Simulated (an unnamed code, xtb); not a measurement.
# C5H6N2SSi: which of two isomers lies lower

Structure a: `N#C[Si@H](N)c1cccs1`, a singlet. Structure b: `C1=N[SiH2]c2sncc2C1`, a singlet. Both are isolated molecules in the gas phase, relaxed with B3LYP/def2-SVP; each stands in its lowest conformer found.

a (Å):

```yaml
atoms:
  - { symbol: C, position_ang: [0.8413, 0.1912, 1.2506] }
  - { symbol: C, position_ang: [-1.6993, 0.7441, -0.2429] }
  - { symbol: C, position_ang: [-2.5851, 1.5107, -0.9819] }
  - { symbol: C, position_ang: [-3.9526, 1.2649, -0.6687] }
  - { symbol: C, position_ang: [-4.0998, 0.3072, 0.3064] }
  - { symbol: N, position_ang: [1.2989, -0.1273, 2.2700] }
  - { symbol: N, position_ang: [0.6585, 2.3220, -0.8939] }
  - { symbol: S, position_ang: [-2.5773, -0.2911, 0.8494] }
  - { symbol: Si, position_ang: [0.1509, 0.7500, -0.4113] }
  - { symbol: H, position_ang: [0.7071, -0.2175, -1.3909] }
  - { symbol: H, position_ang: [0.3755, 3.1410, -0.3632] }
  - { symbol: H, position_ang: [1.5714, 2.4546, -1.3188] }
  - { symbol: H, position_ang: [-2.2528, 2.2347, -1.7286] }
  - { symbol: H, position_ang: [-4.7917, 1.7766, -1.1430] }
  - { symbol: H, position_ang: [-5.0245, -0.0738, 0.7393] }
```

b (Å):

```yaml
atoms:
  - { symbol: C, position_ang: [-1.2421, 0.8074, 0.0067] }
  - { symbol: C, position_ang: [1.2566, -0.8030, 0.5601] }
  - { symbol: C, position_ang: [2.4901, 0.2356, -1.1038] }
  - { symbol: C, position_ang: [1.2204, 0.1602, -0.4390] }
  - { symbol: C, position_ang: [0.0318, 1.0156, -0.7932] }
  - { symbol: N, position_ang: [-1.4637, -0.0001, 0.9591] }
  - { symbol: N, position_ang: [3.4335, -0.5752, -0.6836] }
  - { symbol: S, position_ang: [2.8349, -1.5033, 0.5708] }
  - { symbol: Si, position_ang: [-0.2716, -1.1204, 1.5971] }
  - { symbol: H, position_ang: [-2.0653, 1.4758, -0.3219] }
  - { symbol: H, position_ang: [-0.0412, -0.8378, 3.0396] }
  - { symbol: H, position_ang: [-0.7685, -2.5156, 1.4536] }
  - { symbol: H, position_ang: [2.7141, 0.9204, -1.9293] }
  - { symbol: H, position_ang: [-0.2310, 0.8853, -1.8611] }
  - { symbol: H, position_ang: [0.2929, 2.0889, -0.7120] }
```

Problem. Estimate E(b) − E(a) at the level CCSD(T)/def2-SVP + ΔMP2/def2-TZVPP.

Solution. Calculated at CCSD(T)/def2-SVP + ΔMP2/def2-TZVPP: E(b) − E(a) = +24.1 kcal/mol, so structure a lies lower.

The same difference at several levels:

```tsv
level	geometry	E(b) − E(a) (kcal/mol)	departure from the last row (kcal/mol)	job, with rough time for the two
GFN2-xTB	GFN2-xTB	−34.9	−59.0	optimisation
HF/STO-3G	GFN2-xTB	+9.5	−14.6	single point, 0.62 s
r2SCAN-D4/def2-SVP	GFN2-xTB	+15.1	−9.0	single point, 5.7 s
B3LYP/def2-SVP	B3LYP/def2-SVP	+17.9	−6.2	optimisation, 61 s
HF/def2-SVP	B3LYP/def2-SVP	+27.9	+3.8	part of the CCSD(T) run
MP2/def2-SVP	B3LYP/def2-SVP	+25.2	+1.1	part of the CCSD(T) run
CCSD(T)/def2-SVP	B3LYP/def2-SVP	+22.1	−2.0	single point
CCSD(T)/def2-SVP + ΔMP2/def2-TZVPP	B3LYP/def2-SVP	+24.1		single point, 2.6 min
```

As drawn, b has 1 C=N, 1 N∷S, 1 C∷N, 2 C–C, 1 C–H, 1 Si–H in place of 1 C≡N, 1 C–Si, 1 C∷C, 1 C∷S, 2 N–H (∷ is an aromatic bond). Structure a has a 5-membered ring (with an aromatic ring), b a 5-membered ring and a 6-membered ring (with an aromatic ring).

GFN2-xTB puts the two in the other order. The largest departure from CCSD(T)/def2-SVP + ΔMP2/def2-TZVPP is that of GFN2-xTB, 59.0 kcal/mol. The last row adds to CCSD(T) the change of the MP2 difference between the two basis sets, here +2.0 kcal/mol.

With thermal terms from frequencies at re-optimised GFN2-xTB minima (ideal gas, soft modes damped towards free rotors, one conformer each, 298.15 K, 1 atm): on the last row, ΔE + ΔZPE = +24.5, ΔH = +23.2, ΔG = +26.3 kcal/mol.

The correlated steps freeze 17 core orbitals. Mirror images aren't counted in ΔG. Run with the unnamed code, xtb 6.7.1; the last row on 4 threads of Arm Neoverse V1 on a shared host.
